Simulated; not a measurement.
`C#C[SiH2]S` + PH₃ → `C#C[SiH2]P` + H₂S at 700 K and 1 bar (ligand exchange at the Si–S bond).

Gas-phase electronic energies from the program, PBE0-D4/def2-TZVP geometries. CBS: MP2 limit from def2 TZ/QZ plus the TZ coupled-cluster correction, frozen cores. This one scheme is used for every species. One conformer a species, not always the lowest.

```json
{"species": "`C#C[SiH2]S`", "CCSD(T)/CBS energy (Eh)": "-765.33192", "H − E (kJ/mol)": "186.4", "S (J/(mol·K))": "423.7"}
{"species": "PH₃", "CCSD(T)/CBS energy (Eh)": "-342.72256", "H − E (kJ/mol)": "91.5", "S (J/(mol·K))": "248.3"}
{"species": "`C#C[SiH2]P`", "CCSD(T)/CBS energy (Eh)": "-709.06864", "H − E (kJ/mol)": "213.4", "S (J/(mol·K))": "439.4"}
{"species": "H₂S", "CCSD(T)/CBS energy (Eh)": "-398.97279", "H − E (kJ/mol)": "64.8", "S (J/(mol·K))": "236.9"}
```

H − E and S are ideal-gas, rigid-rotor, harmonic terms from PBE0-D4/def2-TZVP, for one conformer and one mirror image of each species. 1 Eh = 2625.50 kJ/mol, R = 8.31446 J/(mol·K).

By hand: ΔE, ΔH, ΔS and ΔG.

ΔE = (-709.06864) + (-398.97279) − (-765.33192) − (-342.72256) = 0.01305 Eh = 34.3 kJ/mol. Δ(H − E) = 213.4 + 64.8 − 186.4 − 91.5 = 0.3, so ΔH = 34.6 kJ/mol. ΔS = 439.4 + 236.9 − 423.7 − 248.3 = 4.3 J/(mol·K). ΔG = 34.6 − 700 × (4.3)/1000 = 31.6 kJ/mol.

By hand: the equilibrium constant, and the temperature at which ΔG would vanish if ΔH and ΔS stayed fixed.

log₁₀ K = −ΔG/(RT ln 10) = -2.4. ΔG = 0 at ΔH/ΔS = 8047 K, far beyond where these terms or the molecules hold.

The number of gas molecules stays the same, so ΔS is small and ΔH decides. A doubt of 5 kJ/mol in ΔE shifts log₁₀ K by 0.4 here. Other conformers and mirror images would add mixing entropy, several J/(mol·K) or more a flexible species. These are equilibria of isolated gas molecules and say nothing of rates. Largest T1 diagnostic: 0.014 (customary marks: 0.02 for closed shells, 0.045 for open ones).

Wall times of runs on species here (3 to 9 atoms): PBE0-D4/def2-TZVP relaxation (4 runs), 0.6 to 33 s each; PBE0-D4/def2-TZVP vibrational analysis (4 runs), 2.9 s to 2.7 min each. They ran on 2 threads of Arm Neoverse V1 (where recorded). Some hosts were shared with other jobs. The program was a development build.
